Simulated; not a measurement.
Coulomb parameter of the 5f shell of neutral protactinium in the model configuration [Rn] 5f1 6d1 7s2 7p1, as a second difference U = [E(n + 0.5) + E(n - 0.5) - 2 E(n)] / (0.5)^2 with all orbitals relaxed. "Bare": the charge of the atom changes with n. "Screened": the 7p shell takes up the change at fixed total charge, which measures U(5f,5f) + U(7p,7p) - 2 U(5f,7p). Calculated with a radial shooting solver on a logarithmic mesh with Libxc functionals: scalar-relativistic Kohn-Sham, PBEsol, spin-unpolarised, spherical densities, point nucleus.

start: configuration [Rn] 5f1 6d1 7s2 7p1; E - E(n) (eV) 0.000
bare +0.5: configuration [Rn] 5f1.5 6d1 7s2 7p1; E - E(n) (eV) -2.659
bare -0.5: configuration [Rn] 5f0.5 6d1 7s2 7p1; E - E(n) (eV) 5.175
screened +0.5: configuration [Rn] 5f1.5 6d1 7s2 7p0.5; E - E(n) (eV) -2.247
screened -0.5: configuration [Rn] 5f0.5 6d1 7s2 7p1.5; E - E(n) (eV) 3.450

U(bare) = 10.067 eV, U(screened by 7p) = 4.810 eV, against the Slater integral F0(5f,5f) = 17.047 eV with frozen orbitals. The step up makes a negative ion, whose loosely bound charge lowers the bare value.

Time and hardware: 5 timed runs behind this took 0.41 to 0.54 s of wall time each (median 0.42 s), on one thread (processor not recorded).
